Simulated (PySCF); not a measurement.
## NQR parameters of `C[O][Bi]([O]C)[O]C`, C3H9BiO3

Geometry:
```json
{"atom": "Bi1", "x (Å)": "-0.004", "y (Å)": "0.021", "z (Å)": "2.065"}
{"atom": "O2", "x (Å)": "1.746", "y (Å)": "0.448", "z (Å)": "1.007"}
{"atom": "C3", "x (Å)": "2.083", "y (Å)": "-0.242", "z (Å)": "-0.165"}
{"atom": "H4", "x (Å)": "3.181", "y (Å)": "-0.232", "z (Å)": "-0.281"}
{"atom": "H5", "x (Å)": "1.648", "y (Å)": "0.235", "z (Å)": "-1.065"}
{"atom": "H6", "x (Å)": "1.751", "y (Å)": "-1.296", "z (Å)": "-0.154"}
{"atom": "O7", "x (Å)": "-1.261", "y (Å)": "1.284", "z (Å)": "0.975"}
{"atom": "C8", "x (Å)": "-0.834", "y (Å)": "1.929", "z (Å)": "-0.193"}
{"atom": "H9", "x (Å)": "-1.351", "y (Å)": "2.901", "z (Å)": "-0.277"}
{"atom": "H10", "x (Å)": "-1.079", "y (Å)": "1.340", "z (Å)": "-1.098"}
{"atom": "H11", "x (Å)": "0.254", "y (Å)": "2.122", "z (Å)": "-0.205"}
{"atom": "O12", "x (Å)": "-0.483", "y (Å)": "-1.727", "z (Å)": "1.027"}
{"atom": "C13", "x (Å)": "-1.255", "y (Å)": "-1.699", "z (Å)": "-0.142"}
{"atom": "H14", "x (Å)": "-1.833", "y (Å)": "-2.637", "z (Å)": "-0.214"}
{"atom": "H15", "x (Å)": "-0.625", "y (Å)": "-1.624", "z (Å)": "-1.049"}
{"atom": "H16", "x (Å)": "-1.972", "y (Å)": "-0.857", "z (Å)": "-0.164"}
```

Calculated values (PySCF 2.14.0): field gradients with picture change, PBE0/pcSseg-1 (x2c-TZVPall-2c with s functions decontracted on Bi), 2c X2C, spin–orbit coupling included (SNSO), isolated molecule, finite nuclei, structure from PBE0-D3(BJ)/def2-SVP.

Quadrupole moments (barn): 209Bi -0.516, 17O -0.02558.

**Question.** Give Vzz, the asymmetry η and eQq/h.

**Answer.** 
```tsv
nucleus	atoms	Vzz (au)	η	eQq/h (MHz)
209Bi	Bi1	-8.262	0.01	1001.7
17O	O2/O7/O12	1.669	0.67	-10.03
```

**Question.** What do the heavy atoms' gradients become without picture change?

**Answer.** 
| atoms | with picture change | without |
| --- | --- | --- |
| Bi1 | -8.262 | -9.683 |

Vzz in au. Without picture change the untransformed operator acts on decoupled orbitals, whose amplitude near the nucleus is too large.

Timing: the PySCF run behind this (16 atoms in its input) needed 6.5 min of wall time on one thread of Intel Xeon Platinum 8488C, with a peak memory of 2 GiB. The host was shared with other jobs.
